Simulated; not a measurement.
A nudged elastic band was laid between two geometries of BrClH3NOSn (8 atoms, charge 0, multiplicity 1).

Level of theory: RKS CAM-B3LYP-D4/def2-SVP.

```
movable images  : 5
climbing image  : yes
spring          : 5.0 eV/Å²
optimiser       : quadratic models (default)
start path      : IDPP
force threshold : 0.05 eV/Å
iteration limit : 60
end points      : relaxed
```

Initial state:

```xyz
8
Properties=species:S:1:pos:R:3
N -0.767 0.993 1.036
Sn 0.032 -0.201 -0.353
O 0.936 -1.661 0.582
Cl -1.711 -1.013 -1.669
Br 1.694 0.837 -1.882
H -0.096 1.584 1.523
H -1.535 1.566 0.691
H 1.538 -2.162 0.017
```

Final state:

```xyz
8
Properties=species:S:1:pos:R:3
N -0.542 1.309 0.799
Sn 0.068 -0.143 -0.433
O 1.015 -1.425 0.703
Cl -1.718 -1.186 -1.526
Br 1.588 0.669 -2.203
H -0.492 1.028 1.777
H -1.469 1.677 0.598
H 1.643 -1.986 0.229
```

(1) Which bonds break or form, and what moves?

(2) What energy profile does the band end with?

(3) What is the geometry of the highest image?

(4) What are the harmonic wavenumbers there?

## Answers

(1) No bond is made or broken. The height of N1 over the plane of its neighbours goes from 0.34 to -0.35 Å.

(2) The forces met the threshold. The highest image is number 3 of 0 to 6, 0.045 eV above the first end and 0.038 eV above the last; the last end lies 0.006 eV above the first. A vibrational analysis at the climbing image gives one clearly imaginary mode, 366i cm⁻¹: a first-order saddle point.

```csv
image,path coordinate (Å),energy (eV),height of N1 over the plane of its neighbours (Å)
0,0.00,0.000,0.34
1,0.24,0.001,0.33
2,0.47,0.015,0.23
3,0.71,0.045,-0.02
4,0.93,0.019,-0.25
5,1.14,0.007,-0.35
6,1.36,0.006,-0.35
```

(3) 
```xyz
8
Properties=species:S:1:pos:R:3
N -0.685 1.161 0.821
Sn 0.035 -0.197 -0.413
O 0.965 -1.519 0.690
Cl -1.729 -1.139 -1.610
Br 1.657 0.628 -2.099
H -0.244 1.362 1.710
H -1.542 1.667 0.641
H 1.634 -2.019 0.204
```

(4) 366i, 53, 102, 120, 147, 165, 190, 238, 267, 390, 656, 687, 757, 868, 1489, 3622, 3746, 3866 cm⁻¹.

Run time: 2.2 min on 2 threads of Arm Neoverse V2, on a shared host, peak memory 0.41 GiB.
